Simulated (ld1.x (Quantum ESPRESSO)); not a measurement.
# polonium (Po): variants of one TM potential

Base potential:

ld1.x (Quantum ESPRESSO) 7.5 input, shortened:

```
&input
   title='Po', zed=84., rel=1, dft='PBESOL', iswitch=3,
   config='[Xe] 4f14 5d10 6s2 6p3.5 6d-2'
 /
 &inputp
   pseudotype=2, tm=.true., lloc=1,
   nlcc=.false.
 /
3
6S  1  0   2.00   0.00  1.90  1.90  0.0
6D  3  2  -2.00  -0.10  2.50  2.50  0.0
6P  2  1   3.50   0.00  2.35  2.35  0.0
 &test
   configts(1)='6s2 6p3.5'
 /
```

Cutoffs, loose and tight: the cutoffs (Ry, on a coarse ladder) from which the occupation-weighted sum of valence levels, in a spherical-Bessel basis at the reference potential, stays within 10 and 1 mRy of its value at 400 Ry. They do not see the model core or the augmentation charge, which bear on the density cutoff. Test errors are all-electron minus pseudo excitation energies from the reference, over the configurations 6s2 6p4; 6s2 6p3; 6s2 6p2; 6s1 6p5; 6s0 6p6; 6s2 6p0; 6s2 6p4.3. A dash means not determined; rows that change the core or the reference have their own tests.

A true bound ghost makes a file unfit for plane-wave use even where its test errors are small: the radial tests pick states by their node count and pass the ghost by.

```tsv
change	outcome	cutoff, loose	cutoff, tight	bound ghosts	largest test error (meV)
base	generated	30 Ry	50 Ry	none	-64
reference 6s2 6p4	generated	30 Ry	50 Ry	d	-93
all radii scaled by about 1.18 (s 2.24, p 2.76, d 2.94 bohr)	generated	25 Ry	40 Ry	none	-78
wave 6s (bound): rc 1.90 bohr becomes 6s (bound): rc 2.56 bohr	generated	18 Ry	30 Ry	none	-18
wave 6d channel at -0.1 Ry: rc 2.50 bohr becomes 6d channel at 0.61 Ry: rc 2.50 bohr	generated	30 Ry	50 Ry	none	-64
type PAW; waves now 6s (bound): rcut 1.65, rcutus 1.90 bohr; 6s channel at 2.25 Ry: rcut 1.65, rcutus 1.90 bohr; 6p (bound): rcut 2.05, rcutus 2.35 bohr; 6p channel at 0.5 Ry: rcut 2.05, rcutus 2.35 bohr; 6d channel at -0.1 Ry: rcut 2.15, rcutus 2.50 bohr; 6d channel at 0.85 Ry: rcut 2.15, rcutus 2.50 bohr; local potential all-electron potential smoothed inside 1.90 bohr (lloc = -1); core correction a·sin(br)/r model core, default radius (ld1.x builds one for every PAW set, though the input has nlcc=.false.); augmentation GAUSS, radius 1.50 bohr	failed: new_paw_hamiltonian: negative rho	–	–	–	–
```

Task: What comes out with this change to the base: type RRKJ; local potential the s channel; rho0 0.01?

Result: outcome: failed: compute_phi: phi has nodes before r_c. Cause: the RRKJ expansion in Bessel functions gave a pseudo-wave with a node inside its radius.

Task: What comes out with this change to the base: local potential all-electron potential smoothed inside 2.05 bohr (lloc = -1)?

Result: outcome: generated; cutoff, loose: 30 Ry; cutoff, tight: 50 Ry; bound ghosts: none; largest test error (meV): +285.

Task: What comes out with this change to the base: wave 6p (bound): rc 2.35 bohr becomes 6p (bound): rc 3.44 bohr?

Result: outcome: generated; cutoff, loose: 30 Ry; cutoff, tight: 50 Ry; bound ghosts: none; largest test error (meV): -240.

Cost: 9 timed runs behind this (2 unconverged or failed) lasted 0.14 to 6.8 s of wall time each (median 4.2 s), on one thread (processor not recorded).
